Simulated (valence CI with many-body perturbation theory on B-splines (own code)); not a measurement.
## E1 line list for Cf LXXXIII

Level of theory: relativistic CI+MBPT: six valence electrons over a frozen Dirac-Fock core [Ne], a basis of 9 s, 9 p, 8 d, 6 f, 3 g, 1 h functions for each j, with the one-electron correlation potential Σ1, the two-electron term Σ2, the three-electron term Σ3, Breit, model QED; selected CI, second order for the rest, scaled by the run's own slope (own B-spline code, finite nucleus).

No measured spectrum was set against this ion. As an estimate, large intervals hold to a few tenths of a per cent, small ones and those within an open d or f shell to about a per cent. Among the levels kept, up to 1400 cm⁻¹ of a level comes from second order outside the variational space, and about a tenth of that is noise between levels of different J, which matters for small intervals.

Lines 1 to 50 of 187 in falling wavelength, among levels below 17066 × 10³ cm⁻¹, chosen from the strongest by gf and those to the six lowest levels. Wavelengths and rates use the calculated energies. Electric multipoles are in the length gauge with retardation, E1 and E2 with the static RPA response of the core. Weak lines are less certain than strong ones. Lines between different terms over intervals too small for the method are left out, as are lines whose strength nearly cancels. The highest levels of a list are the least certain.

Levels are named by their leading jj configuration (3d3/2^4 stands for four electrons in 3d with j = 3/2), which in mixed levels can hold well under half, so a name can repeat and another be missing. Letters in brackets count levels of one name in rising energy.

```csv
λ vac (Å),Upper,Lower,A (s⁻¹),S (a.u.)
69.02,(3s 3p1/2^2 3p3/2^2 3d3/2) J=2 [a],(3s^2 3p1/2 3p3/2^2 3d3/2) J=1 [d],6.43e+08,5.22e-04
62.09,(3s 3p1/2^2 3p3/2^2 3d3/2) J=2 [a],(3s^2 3p1/2 3p3/2^2 3d3/2) J=1 [c],6.99e+08,4.13e-04
59.06,(3s 3p1/2^2 3p3/2^2 3d3/2) J=2 [a],(3s^2 3p1/2 3p3/2^2 3d3/2) J=2 [c],1.39e+09,7.07e-04
56.60,(3s 3p1/2^2 3p3/2^2 3d3/2) J=1 [b],(3s^2 3p1/2 3p3/2^2 3d3/2) J=1 [d],2.26e+09,6.07e-04
55.40,(3s 3p1/2^2 3p3/2^2 3d3/2) J=3 [a],(3s^2 3p1/2 3p3/2^2 3d3/2) J=2 [c],6.72e+09,3.95e-03
51.91,(3s 3p1/2^2 3p3/2^2 3d3/2) J=3 [a],(3s^2 3p1/2 3p3/2^2 3d3/2) J=3 [b],2.05e+09,9.92e-04
51.85,(3s 3p1/2^2 3p3/2^2 3d3/2) J=1 [b],(3s^2 3p1/2 3p3/2^2 3d3/2) J=1 [c],2.96e+09,6.12e-04
50.62,(3s 3p1/2^2 3p3/2^2 3d3/2) J=4,(3s^2 3p1/2 3p3/2^2 3d3/2) J=3 [b],1.78e+10,1.02e-02
50.33,(3s 3p1/2^2 3p3/2^2 3d3/2) J=2 [b],(3s^2 3p1/2 3p3/2^2 3d3/2) J=1 [d],7.29e+09,2.29e-03
49.72,(3s 3p1/2^2 3p3/2^2 3d3/2) J=1 [b],(3s^2 3p1/2 3p3/2^2 3d3/2) J=2 [c],2.39e+09,4.34e-04
48.57,(3s 3p1/2^2 3p3/2^2 3d3/2) J=0,(3s^2 3p1/2 3p3/2^2 3d3/2) J=1 [c],1.09e+10,6.15e-04
47.77,(3s 3p1/2^2 3p3/2^2 3d3/2) J=3 [a],(3s^2 3p1/2 3p3/2^2 3d3/2) J=2 [b],1.07e+09,4.04e-04
46.53,(3s 3p1/2^2 3p3/2^2 3d3/2) J=2 [b],(3s^2 3p1/2 3p3/2^2 3d3/2) J=1 [c],1.57e+10,3.90e-03
46.33,(3s 3p1/2^2 3p3/2^2 3d3/2) J=3 [b],(3s^2 3p1/2 3p3/2^2 3d3/2) J=2 [c],1.30e+09,4.46e-04
45.81,(3s^2 3p1/2 3p3/2 3d3/2^2) J=2,(3s^2 3p1/2 3p3/2^2 3d3/2) J=3 [b],2.60e+09,6.17e-04
44.84,(3s 3p1/2^2 3p3/2^2 3d3/2) J=2 [a],(3s^2 3p1/2 3p3/2^2 3d3/2) J=3 [a],6.04e+09,1.34e-03
44.81,(3s 3p1/2^2 3p3/2^2 3d3/2) J=2 [b],(3s^2 3p1/2 3p3/2^2 3d3/2) J=2 [c],7.54e+09,1.68e-03
44.19,(3s 3p1/2^2 3p3/2^3) J=2,(3s^2 3p1/2 3p3/2^3) J=2,2.50e+10,5.32e-03
44.01,(3s 3p1/2^2 3p3/2^2 3d3/2) J=3 [a],(3s^2 3p1/2 3p3/2^2 3d3/2) J=4,4.19e+09,1.23e-03
44.00,(3s 3p1/2^2 3p3/2^2 3d3/2) J=1 [a],(3s^2 3p1/2 3p3/2^2 3d3/2) J=1 [b],1.93e+10,2.43e-03
43.86,(3s 3p1/2^2 3p3/2^2 3d3/2) J=3 [b],(3s^2 3p1/2 3p3/2^2 3d3/2) J=3 [b],9.02e+09,2.63e-03
43.48,(3s 3p1/2^2 3p3/2^2 3d3/2) J=1 [b],(3s^2 3p1/2 3p3/2^2 3d3/2) J=2 [b],4.70e+09,5.72e-04
43.22,(3s 3p1/2^2 3p3/2^2 3d3/2) J=2 [a],(3s^2 3p1/2 3p3/2^2 3d3/2) J=2 [a],3.00e+10,5.97e-03
43.09,(3s 3p1/2^2 3p3/2^2 3d3/2) J=4,(3s^2 3p1/2 3p3/2^2 3d3/2) J=4,3.01e+10,1.07e-02
42.78,(3s 3p1/2^2 3p3/2^2 3d3/2) J=1 [a],(3s^2 3p1/2 3p3/2^2 3d3/2) J=0,1.33e+10,1.54e-03
42.70,(3s 3p1/2^2 3p3/2^2 3d3/2) J=3 [a],(3s^2 3p1/2 3p3/2^2 3d3/2) J=3 [a],3.21e+10,8.64e-03
42.56,(3s^2 3p1/2 3p3/2 3d3/2^2) J=2,(3s^2 3p1/2 3p3/2^2 3d3/2) J=2 [b],7.12e+09,1.35e-03
42.55,(3s^2 3p1/2 3p3/2 3d3/2^2) J=3,(3s^2 3p1/2 3p3/2^2 3d3/2) J=2 [c],2.42e+09,6.45e-04
42.44,(3s 3p1/2^2 3p3/2^2 3d3/2) J=1 [a],(3s^2 3p1/2 3p3/2^2 3d3/2) J=2 [a],1.80e+10,2.04e-03
42.35,(3s 3p1/2^2 3p3/2^3) J=2,(3s^2 3p1/2 3p3/2^3) J=1,4.03e+10,7.56e-03
41.82,(3s 3p1/2^2 3p3/2^2 3d3/2) J=4,(3s^2 3p1/2 3p3/2^2 3d3/2) J=3 [a],1.59e+10,5.17e-03
41.50,(3s^2 3p1/2 3p3/2^2 3d3/2) J=1 [a],(3s^2 3p1/2 3p3/2^3) J=2,2.52e+10,2.67e-03
41.33,(3s 3p1/2^2 3p3/2^2 3d3/2) J=2 [a],(3s^2 3p1/2 3p3/2^2 3d3/2) J=1 [a],3.54e+10,6.16e-03
41.23,(3s 3p1/2^2 3p3/2^2 3d3/2) J=3 [a],(3s^2 3p1/2 3p3/2^2 3d3/2) J=2 [a],2.32e+10,5.60e-03
41.13,(3s^2 3p1/2 3p3/2 3d3/2^2) J=1,(3s^2 3p1/2 3p3/2^2 3d3/2) J=2 [b],7.16e+10,7.38e-03
40.87,(3s 3p1/2^2 3p3/2^2 3d3/2) J=3 [b],(3s^2 3p1/2 3p3/2^2 3d3/2) J=2 [b],3.88e+09,9.15e-04
40.62,(3s 3p1/2^2 3p3/2^2 3d3/2) J=1 [a],(3s^2 3p1/2 3p3/2^2 3d3/2) J=1 [a],1.04e+10,1.04e-03
40.47,(3s^2 3p1/2 3p3/2 3d3/2^2) J=3,(3s^2 3p1/2 3p3/2^2 3d3/2) J=3 [b],1.77e+10,4.05e-03
40.23,(3s^2 3p1/2 3p3/2 3d3/2^2) J=4,(3s^2 3p1/2 3p3/2^2 3d3/2) J=3 [b],8.51e+09,2.46e-03
39.87,(3s^2 3p1/2 3p3/2^2 3d3/2) J=1 [a],(3s^2 3p1/2 3p3/2^3) J=1,1.85e+10,1.74e-03
39.76,(3s^2 3p1/2 3p3/2^2 3d3/2) J=2 [a],(3s^2 3p1/2 3p3/2^3) J=2,9.69e+09,1.50e-03
39.68,(3s 3p1/2^2 3p3/2^2 3d3/2) J=2 [b],(3s^2 3p1/2 3p3/2^2 3d3/2) J=2 [b],4.86e+10,7.49e-03
39.24,(3s 3p1/2^2 3p3/2^2 3d3/2) J=1 [b],(3s^2 3p1/2 3p3/2^2 3d3/2) J=1 [b],2.44e+10,2.19e-03
38.49,(3s^2 3p1/2 3p3/2 3d3/2^2) J=2,(3s^2 3p1/2 3p3/2^2 3d3/2) J=3 [a],5.27e+10,7.41e-03
38.49,(3s^2 3p1/2 3p3/2 3d3/2^2) J=2,(3s^2 3p1/2 3p3/2^2 3d3/2) J=1 [b],6.67e+09,9.39e-04
38.48,(3s^2 3p1/2 3p3/2^2 3d3/2) J=1 [b],(3s^2 3p1/2 3p3/2^3) J=2,9.46e+10,7.99e-03
38.48,(3s^2 3p1/2 3p3/2^2 3d3/2) J=3 [a],(3s^2 3p1/2 3p3/2^3) J=2,8.70e+09,1.71e-03
38.34,(3s^2 3p1/2^2 3d3/2 3d5/2) J=2,(3s^2 3p1/2^2 3p3/2 3d5/2) J=1,1.24e+10,1.73e-03
38.33,(3s 3p1/2^2 3p3/2^2 3d3/2) J=1 [a],(3s 3p1/2^2 3p3/2^3) J=2,5.00e+10,4.17e-03
38.28,(3s^2 3p1/2^2 3p3/2 3d3/2) J=1,(3s^2 3p1/2^2 3p3/2^2) J=0,1.29e+10,1.07e-03
```

Run time: the run behind this took 7.5 min (wall time) on one thread of Intel Xeon at 2.3 GHz. The host was shared with other jobs, which can slow a run.
